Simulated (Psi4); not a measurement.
H3Si, charge +1, singlet, at a GFN2-xTB geometry (a state made from the parent by changing its charge); PBE/6-31G* run with Psi4 1.11.

Input for Psi4:
```
memory 2 GB

molecule mol {
1 1
Si    0.000000   -0.000000   -0.000000
H    -0.002251    1.464875   -0.010359
H     1.269051   -0.730793   -0.037721
H    -1.266800   -0.734083    0.048080
}

set {
  basis 6-31g*
  reference rks
  dft_radial_scheme becke
}

energy('pbe')
print_variables()
```

Output, abridged:

```
   => Loading Basis Set <=

    Name: 6-31G*
    Role: ORBITAL
    Keyword: BASIS

         ---------------------------------------------------------
                                   SCF
               by Justin Turney, Rob Parrish, Andy Simmonett
                          and Daniel G. A. Smith
                              RKS Reference
         ---------------------------------------------------------

  ==> Geometry <==

    Molecular point group: c1
    Full point group: C1

    Geometry (in Angstrom), charge = 1, multiplicity = 1:

       Center              X                  Y                   Z               Mass
    ------------   -----------------  -----------------  -----------------  -----------------
         SI           0.000000000000     0.000000032510     0.000000000000    27.976926534650
         H           -0.002251000000     1.464875032510    -0.010359000000     1.007825032230
         H            1.269051000000    -0.730792967490    -0.037721000000     1.007825032230
         H           -1.266800000000    -0.734082967490     0.048080000000     1.007825032230

  Running in c1 symmetry.

  Rotational constants: A =      5.19632  B =      5.19632  C =      2.59816 [cm^-1]
  Rotational constants: A = 155781.88525  B = 155781.80228  C =  77890.92188 [MHz]
  Nuclear repulsion =   15.797523024229255

  Charge       = 1
  Multiplicity = 1
  Electrons    = 16
  Nalpha       = 8
  Nbeta        = 8

  ==> Algorithm <==

  SCF Algorithm Type is DF.
  DIIS enabled.
  MOM disabled.
  Fractional occupation disabled.
  Guess Type is SAD.
  Energy threshold   = 1.00e-06
  Density threshold  = 1.00e-06
  Integral threshold = 1.00e-12

  ==> Primary Basis <==

  Basis Set: 6-31G*
    Blend: 6-31G*
    Number of shells: 14
    Number of basis functions: 25
    Number of Cartesian functions: 25
    Spherical Harmonics?: false
    Max angular momentum: 2

  ==> DFT Potential <==

   => LibXC <=

    Version 7.1.2
    S. Lehtola, C. Steigemann, M. J. T. Oliveira, and M. A. L. Marques,  SoftwareX 7, 1–5 (2018) (10.1016/j.softx.2017.11.002)

   => Composite Functional: PBE <=

    PBE GGA Exchange-Correlation Functional

    J.P. Perdew et. al., Phys. Rev. Lett., 77(18), 3865-3868, 1996

    Deriv               =              1
    GGA                 =           TRUE
    Meta                =          FALSE

    Exchange Hybrid     =          FALSE
    MP2 Hybrid          =          FALSE

   => Exchange Functionals <=

    1.0000     XC_GGA_X_PBE

[...]

   @DF-RKS iter SAD:  -290.74507770144879   -2.90745e+02   0.00000e+00
   @DF-RKS iter   1:  -290.73992012840279    5.15757e-03   3.52910e-03 ADIIS/DIIS
   @DF-RKS iter   2:  -290.74534013977313   -5.42001e-03   9.21487e-04 ADIIS/DIIS
   @DF-RKS iter   3:  -290.74577870565400   -4.38566e-04   2.09352e-04 ADIIS/DIIS
   @DF-RKS iter   4:  -290.74579885274574   -2.01471e-05   2.37928e-05 DIIS
   @DF-RKS iter   5:  -290.74579911511336   -2.62368e-07   7.62168e-07 DIIS
  Energy and wave function converged.

  ==> Post-Iterations <==

   Electrons on quadrature grid:
      Ntotal   =   15.9999997206 ; deviation = -2.794e-07

    Orbital Energies [Eh]
    ---------------------

    Doubly Occupied:

[...]
    Virtual:

[...]
    Final Occupation by Irrep:
              A
    DOCC [     8 ]
    NA   [     8 ]
    NB   [     8 ]

  @DF-RKS Final Energy:  -290.74579911511336

   => Energetics <=

    Nuclear Repulsion Energy =             15.7975230242292550
    One-Electron Energy =                -428.6656901999599540
    Two-Electron Energy =                 143.6585146348512581
    DFT Exchange-Correlation Energy =     -21.5361465742338787
    Empirical Dispersion Energy =           0.0000000000000000
    VV10 Nonlocal Energy =                  0.0000000000000000
    Total Energy =                       -290.7457991151133569

Computation Completed

Properties will be evaluated at   0.000000,   0.000000,   0.000000 [a0]

Properties computed using the SCF density matrix

 Multipole Moments:

 ------------------------------------------------------------------------------------
     Multipole            Electronic (a.u.)      Nuclear  (a.u.)        Total (a.u.)
 ------------------------------------------------------------------------------------

 L = 1.  Multiply by 2.5417464519 to convert [e a0] to [Debye]
 Dipole X            :         -0.0000008            0.0000000           -0.0000008
 Dipole Y            :          0.0000012           -0.0000008            0.0000004
 Dipole Z            :          0.0000000            0.0000000            0.0000000
 Magnitude           :                                                    0.0000009

 ------------------------------------------------------------------------------------

  Variable Map:
  ----------------------------------------------------------------------------
[...]
  Array Variable Map:
  ----------------------------------------------------------------------------
[...]
[...]
```
